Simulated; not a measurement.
Cost and result for the atomization energy of `C=C1[SiH2]C1=C` (11 atoms, 11 bonds).

Z-matrix (Å, degrees):
```
Si
C 1 1.834
C 1 1.834 2 46.9
H 1 1.482 2 120.4 3 -104.7
H 1 1.482 2 120.4 3 104.8
C 2 1.329 1 155.0 3 -179.6
C 3 1.329 1 155.0 2 -179.6
H 6 1.085 2 121.5 1 -0.4
H 6 1.088 2 121.7 1 179.6
H 7 1.088 3 121.7 1 179.5
H 7 1.085 3 121.5 1 -0.5
```

The species carries charge 0 and has multiplicity 1. Geometry: relaxed with PBE0-D4/def2-TZVP. Program: an electronic-structure code. All runs use 4 threads of an AMD EPYC 7R43 on a shared host. Times are those of one run each, without the atoms' runs, and a repeat can differ threefold. Electronic energies, without spin–orbit coupling; frozen cores. CCSD(T)/CBS adds CCSD(T) − MP2 in def2-TZVPP to the MP2 limit, and its time is that of the two runs behind it. T1 = 0.013; the RHF reference is unstable towards UHF. B3LYP takes the VWN-RPA correlation (the form of Gaussian; ORCA's B3LYP/G).

CCSD(T)/CBS is a level of theory with its own doubt, some kJ/mol a heavy atom from the limit and from the frozen cores, so smaller differences don't rank the functionals.

| level | functions | atomization (kJ/mol) | difference from CCSD(T)/CBS | per bond |
| --- | --- | --- | --- | --- |
| CCSD(T)/def2-TZVPP | 250 | 4288.5 | -108.6 | -9.9 |
| ωB97X-V/def2-TZVPP | 250 | 4408.0 | 10.9 | 1.0 |
| r2SCAN-D4/def2-TZVPP (with forces) | 250 | 4438.2 | 41.1 | 3.7 |
| MP2/def2-QZVPP | 478 | 4429.0 | 31.9 | 2.9 |
| PBE0-D4/def2-TZVPP | 250 | 4453.9 | 56.8 | 5.2 |
| ωB97M-V/def2-TZVPP (with forces) | 250 | 4415.2 | 18.1 | 1.6 |
| CCSD(T)/CBS(def2) | – | 4397.1 | 0.0 | 0.0 |
| PBE-D4/def2-TZVPP (with forces) | 250 | 4539.7 | 142.6 | 13.0 |
| B3LYP-D4/def2-TZVPP (with forces) | 250 | 4420.0 | 22.9 | 2.1 |
| B2PLYP/def2-TZVPP | 250 | 4369.6 | -27.5 | -2.5 |

Question: Order the runs by time, with rough figures. (Best estimate.)

Answer: the program gave: PBE-D4/def2-TZVPP (with forces) 2.9 s; PBE0-D4/def2-TZVPP 3.8 s; B3LYP-D4/def2-TZVPP (with forces) 4.7 s; r2SCAN-D4/def2-TZVPP (with forces) 6 s; B2PLYP/def2-TZVPP 6.5 s; ωB97X-V/def2-TZVPP 6.5 s; ωB97M-V/def2-TZVPP (with forces) 9.5 s; MP2/def2-QZVPP 26 s; CCSD(T)/def2-TZVPP 100 s; CCSD(T)/CBS(def2) 2.1 min.

In def2-TZVPP, CCSD(T) changes the Hartree–Fock value by +1061.5 kJ/mol (the triples alone add +79.3 kJ/mol) and MP2 changes it by +1138.0 kJ/mol; breaking electron pairs costs correlation energy, which Hartree–Fock lacks. From PBE to PBE0 (25 % exact exchange), in def2-TZVPP and without D4, the atomization energy moves by −82.1 kJ/mol: exact exchange takes away binding that semilocal exchange gives to molecules. The D4 term adds +38.3 kJ/mol with B3LYP and +20.1 kJ/mol with PBE0; it sums over pairs of atoms, weighted by their polarisabilities, and B3LYP, whose exchange is more repulsive, gets the larger term.
